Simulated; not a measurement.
Reactions of C$_{2}$H$_{6}$AlF, SMILES `[CH3][Al]([CH3])[F]`.

Isolated molecules relaxed with PBE0-D4/def2-TZVP; ΔE leaves out vibrations. CCSD(T)/CBS is the MP2 limit (def2-TZVPP, def2-QZVPP) plus CCSD(T) − MP2 in def2-TZVPP, frozen cores. This one scheme is used for every species, atoms too. Open shells (•) are unrestricted, without spin–orbit coupling. Spin–orbit coupling would lower the free atoms: a little for Cl. Bonds to Se are less sure, by a few kJ/mol each and by 10 to 20 or more in all where they break to atoms, as the def2 sets lack core-valence functions. Scalar relativity is left out up to krypton. Each species was taken in one conformer, which may not be the lowest. Close contacts that the SMILES don't draw, and that count in the energies: Cl···Al 2.55 Å in `[CH3][Al]([CH3])[O]BCl`.

```tsv
reaction	MP2/CBS(def2) (kcal/mol)	CCSD(T)/CBS(def2) (kcal/mol)
`[CH3][Al]([CH3])[F]` + Cl• → `[CH2][Al]([CH3])[F]`• + HCl	-2.6	-2.0
`[CH3][Al]([CH3])[F]` + `[SiH3]`• → `[CH2][Al]([CH3])[F]`• + SiH₄	10.8	8.4
`[CH3][Al]([CH3])[F]` + `CC(C)O[Si]F` → `CC(C)[O][Al]([CH3])[F]` + `C[Si]F`	8.5	7.8
`[CH3][Al]([CH3])[F]` + `C=C[Si](O)(O)F` → `[CH3][Al]([OH])[F]` + `C=C[Si](C)(O)F`	-8.3	-7.6
`[CH3][Al]([CH3])[F]` + CH₃OH → `[CH3][Al]([F])[CH2]O` + CH₄	5.5	5.3
`[CH3][Al]([CH3])[F]` + `C[Se]C#N` → `[CH3][Al]([F])[C]#N` + dimethyl selenide	-12.0	-12.3
`[CH3][Al]([CH3])[F]` + `CCOB(O)O` → `[CH3][Al]([CH3])[O]B(O)O` + `CCF`	11.1	10.2
`[CH3][Al]([CH3])[F]` + `[SiH3][SiH2]OBCl` → `[CH3][Al]([CH3])[O]BCl` + `F[SiH2][SiH3]`	-3.0	-2.8
`[CH3][Al]([CH3])[F]` + `OB(O)O` → `[CH3][Al]([CH3])[O]B(O)O` + H–F	10.3	10.4
`[CH3][Al]([CH3])[F]` + `FC(F)(F)C1=CC(C(F)(F)F)=[O+][Al-]([F])([F])[O]1` → `[CH3][Al-]1([F])[O]C(C(F)(F)F)=CC(C(F)(F)F)=[O+]1` + `[CH3][Al]([F])[F]`	-3.1	-2.7
```

Largest T1 diagnostic: 0.015, for `FC(F)(F)C1=CC(C(F)(F)F)=[O+][Al-]([F])([F])[O]1`.

Wall times of runs on species here (2 to 20 atoms): PBE0-D4/def2-TZVPP single point (28 runs), 0.15 to 31 s each on 2 to 11 threads, plus one NVIDIA H100 GPU for 7 of the runs; PBE0-D4/def2-TZVP vibrational analysis (17 runs), 1.2 s to 5.1 min each on 2 to 4 threads. They ran on various AMD EPYC, Arm Neoverse and Intel Xeon processors (where recorded). Some hosts and some GPUs were shared with other jobs. The program was a development build.
